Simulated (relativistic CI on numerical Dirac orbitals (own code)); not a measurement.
**Level scheme of Ds³⁸⁺**

These numbers are calculated, not measured: Dirac-Coulomb-Breit CI, KLI orbitals optimised for each configuration, model QED (radiative potential, 1s self-energy scaled to tabulated hydrogen-like ionisation energies), unscaled Slater integrals (own radial code, finite nucleus).

Configurations in the expansion (outside the closed core [Kr] 4d10 4f14): 5s2 5p6 5d4, 5s2 5p6 5d3 5f, 5s2 5p5 5d5, 5s2 5p6 5d3 5g, 5s2 5p6 5d3 6s, 5s 5p6 5d5, 5s2 5p6 5d2 5f 6s, 5s2 5p6 5d3 6p, 5s 5p6 5d4 5f, 5s2 5p6 5d2 6s 6p, 5s2 5p6 5d3 6d, 5s2 5p6 5d2 6s2, 5s2 5p6 5d 5f 6s2, 5s2 5p6 5d 5g 6s2, 5s2 5p6 5d 6s2 6p, 5p6 5d6, 5p5 5d7. Double excitations out of closed p, d and f shells are left out; levels of such configurations are missing from the list, as are those of other unlisted configurations, and high levels can miss mixing partners.

The lowest level is 5s2 5p6 5d4 3P_0, with 61 % of that term; Hund's rules for 5s2 5p6 5d4 give 5D with J = 0, of which the calculation keeps J, while another term leads.

| No. | Configuration | Term | J | E (cm⁻¹) | % | Landé g | Lifetime (s) |
| --- | --- | --- | --- | --- | --- | --- | --- |
| 1 | 5s2 5p6 5d4 | 3P | 0 | 0 | 61 |  |  |
| 2 | 5s2 5p6 5d4 | 5D | 1 | 261273 | 54 | 1.497 | 2.39e-06 |
| 3 | 5s2 5p6 5d4 | 3F | 4 | 296616 | 27 | 1.058 |  |
| 4 | 5s2 5p6 5d4 | 5D | 2 | 304210 | 26 | 1.182 | 3.67e-04 |
| 5 | 5s2 5p6 5d4 | 3F | 3 | 312286 | 31 | 1.101 | 3.11e-02 |
| 6 | 5s2 5p6 5d4 | 5D | 2 | 545848 | 59 | 1.333 | 1.43e-06 |
| 7 | 5s2 5p6 5d4 | 5D | 0 | 546405 | 68 |  | 1.08e-06 |
| 8 | 5s2 5p6 5d4 | 3H | 4 | 557192 | 40 | 1.139 | 2.37e-06 |
| 9 | 5s2 5p6 5d4 | 5D | 3 | 560200 | 48 | 1.195 | 2.39e-06 |
| 10 | 5s2 5p6 5d4 | 3H | 5 | 572880 | 66 | 1.086 | 4.88e-06 |
| 11 | 5s2 5p6 5d4 | 1I | 6 | 583274 | 56 | 1.070 | 2.51e-03 |
| 12 | 5s2 5p6 5d4 | 3D | 1 | 583868 | 45 | 1.042 | 2.62e-06 |
| 13 | 5s2 5p6 5d4 | 3F | 3 | 591580 | 45 | 1.052 | 3.79e-06 |
| 14 | 5s2 5p6 5d4 | 3G | 4 | 596621 | 51 | 1.036 | 1.19e-05 |
| 15 | 5s2 5p6 5d4 | 3F | 2 | 599225 | 34 | 1.072 | 7.77e-06 |
| 16 | 5s2 5p6 5d4 | 3F | 2 | 632978 | 54 | 0.968 | 2.23e-06 |
| 17 | 5s2 5p6 5d4 | 3F | 4 | 646590 | 64 | 1.177 | 8.00e-06 |
| 18 | 5s2 5p6 5d4 | 1D | 2 | 680360 | 50 | 1.091 | 3.44e-05 |
| 19 | 5s2 5p6 5d4 | 1S | 0 | 726157 | 55 |  | 8.13e-06 |
| 20 | 5s2 5p6 5d4 | 5D | 4 | 842823 | 42 | 1.183 | 1.19e-06 |
| 21 | 5s2 5p6 5d4 | 3F | 3 | 844906 | 39 | 1.230 | 1.07e-06 |
| 22 | 5s2 5p6 5d4 | 3D | 1 | 857833 | 44 | 1.056 | 8.84e-07 |
| 23 | 5s2 5p6 5d4 | 3G | 5 | 865202 | 66 | 1.139 | 2.12e-06 |
| 24 | 5s2 5p6 5d4 | 3H | 6 | 868371 | 56 | 1.089 | 2.57e-06 |
| 25 | 5s2 5p6 5d4 | 3F | 2 | 883974 | 45 | 1.058 | 1.39e-06 |
| 26 | 5s2 5p6 5d4 | 3D | 3 | 889990 | 37 | 1.088 | 1.83e-06 |
| 27 | 5s2 5p6 5d4 | 1S | 0 | 907768 | 67 |  | 2.33e-06 |
| 28 | 5s2 5p6 5d4 | 3P | 1 | 926758 | 86 | 1.392 | 1.54e-06 |
| 29 | 5s2 5p6 5d4 | 3F | 3 | 928726 | 63 | 1.060 | 2.12e-06 |
| 30 | 5s2 5p6 5d4 | 1G | 4 | 931778 | 61 | 1.055 | 2.04e-06 |
| 31 | 5s2 5p6 5d4 | 1D | 2 | 938751 | 54 | 1.122 | 2.15e-06 |
| 32 | 5s2 5p6 5d4 | 3F | 4 | 1156607 | 45 | 1.175 | 8.73e-07 |
| 33 | 5s2 5p6 5d4 | 1D | 2 | 1179953 | 29 | 1.143 | 8.56e-07 |
| 34 | 5s2 5p6 5d4 | 3P | 0 | 1244078 | 58 |  | 7.35e-07 |
| 35 | 5p5 5d5(2D) | 3F° | 4 | 1552599 | 28 | 1.316 | 6.86e-11 |
| 36 | 5p5 5d5(2D) | 3P° | 2 | 1571670 | 24 | 1.249 | 6.43e-11 |
| 37 | 5p5 5d5(2D) | 3D° | 3 | 1605437 | 29 | 1.291 | 6.50e-11 |
| 38 | 5p5 5d5(2F) | 3D° | 1 | 1652043 | 31 | 0.885 | 2.33e-12 |
| 39 | 5p5 5d5(6S) | 7P° | 4 | 1798723 | 35 | 1.369 | 7.16e-11 |
| 40 | 5s2 5p5 5d5 | 5P° | 3 | 1823667 | 22 | 1.331 | 5.09e-11 |
| 41 | 5p5 5d5(4D) | 5F° | 5 | 1827035 | 33 | 1.261 | 6.19e-11 |
| 42 | 5p5 5d5(4D) | 5P° | 2 | 1828009 | 20 | 1.240 | 2.51e-11 |
| 43 | 5p5 5d5(2G) | 3H° | 6 | 1832687 | 38 | 1.189 | 8.64e-11 |
| 44 | 5p5 5d5(4D) | 5P° | 1 | 1837118 | 32 | 1.536 | 7.40e-11 |
| 45 | 5p5 5d5(4P) | 5D° | 3 | 1838687 | 25 | 1.258 | 3.12e-11 |
| 46 | 5p5 5d5(2F) | 3F° | 4 | 1844323 | 39 | 1.141 | 6.04e-11 |
| 47 | 5p5 5d5(2S) | 3P° | 2 | 1849280 | 26 | 1.310 | 2.64e-11 |
| 48 | 5d3(2D) 5f | 3H° | 4 | 1850756 | 33 | 0.867 | 1.19e-10 |
| 49 | 5p5 5d5(2H) | 3I° | 7 | 1853025 | 46 | 1.158 | 1.56e-10 |
| 50 | 5p5 5d5(2D) | 3F° | 4 | 1862559 | 24 | 1.153 | 3.92e-11 |
| 51 | 5d3(2D) 5f | 3F° | 2 | 1863865 | 31 | 0.916 | 9.42e-11 |
| 52 | 5p5 5d5(2F) | 3G° | 5 | 1866853 | 32 | 1.095 | 2.08e-11 |
| 53 | 5p5 5d5(2F) | 3F° | 3 | 1873554 | 29 | 1.197 | 3.92e-11 |
| 54 | 5p5 5d5(2G) | 3G° | 4 | 1882912 | 25 | 1.166 | 1.38e-10 |
| 55 | 5p5 5d5(2G) | 3H° | 6 | 1885218 | 45 | 1.144 | 1.45e-10 |
| 56 | 5p5 5d5(2G) | 3G° | 5 | 1886602 | 33 | 1.156 | 7.85e-11 |
| 57 | 5d3(2D) 5f | 3G° | 3 | 1890379 | 31 | 0.864 | 3.44e-11 |
| 58 | 5p5 5d5(4P) | 3D° | 2 | 1892879 | 26 | 1.143 | 4.07e-11 |
| 59 | 5p5 5d5(2F) | 3D° | 1 | 1899466 | 39 | 0.837 | 2.42e-11 |
| 60 | 5p5 5d5(4F) | 5D° | 0 | 1909768 | 43 |  | 2.23e-12 |
| 61 | 5p5 5d5(2G) | 3F° | 2 | 1911356 | 26 | 1.129 | 2.25e-11 |
| 62 | 5s2 5p5 5d5 | 3G° | 3 | 1922823 | 15 | 1.166 | 1.04e-11 |
| 63 | 5p5 5d5(4G) | 5F° | 1 | 1931678 | 21 | 1.059 | 2.04e-12 |
| 64 | 5p5 5d5(2D) | 3D° | 2 | 1936437 | 37 | 1.129 | 1.11e-11 |
| 65 | 5p5 5d5(2D) | 3F° | 4 | 1942419 | 28 | 1.125 | 2.11e-11 |
| 66 | 5p5 5d5(2F) | 3G° | 5 | 1942559 | 40 | 1.109 | 2.99e-11 |
| 67 | 5p5 5d5(2F) | 3D° | 2 | 1966871 | 17 | 1.071 | 3.13e-12 |
| 68 | 5p5 5d5(2D) | 3P° | 1 | 1967693 | 37 | 1.024 | 2.85e-11 |
| 69 | 5p5 5d5(2I) | 3H° | 4 | 1968599 | 16 | 1.009 | 2.01e-12 |
| 70 | 5p5 5d5(2D) | 3P° | 0 | 1972988 | 74 |  | 3.68e-10 |

Energies count from the lowest computed level; ° marks odd parity; lifetimes are radiative, by E1, M1, E2, M2, E3 decay to levels of this space only; some are left blank where a channel outside the calculation adds to the decay or the decay crosses a small, uncertain gap. Percentages are summed over parent terms; the parents shown are those of the largest component, closed shells are left out there.

The mean weight of the leading LS term, summed over parents, in these 70 levels is 41 %, and that of the leading jj configuration (from the same eigenvectors) 94 %, so jj coupling describes them better and the LS labels are nominal.

At this charge energies of transitions that change n are usually good to better than 1 %, and those within a shell (Δn = 0) to a few per cent. Terms inside the open d or f shell come out 10 to 20 % too wide with unscaled integrals.

LS names give the leading component of a level, which can be under half, so a name can repeat, a term be missing and a line seem to break the LS rules.

The calculation behind this needed 3.8 s (wall time) on one thread of Arm Neoverse N1. The host was shared with other jobs.
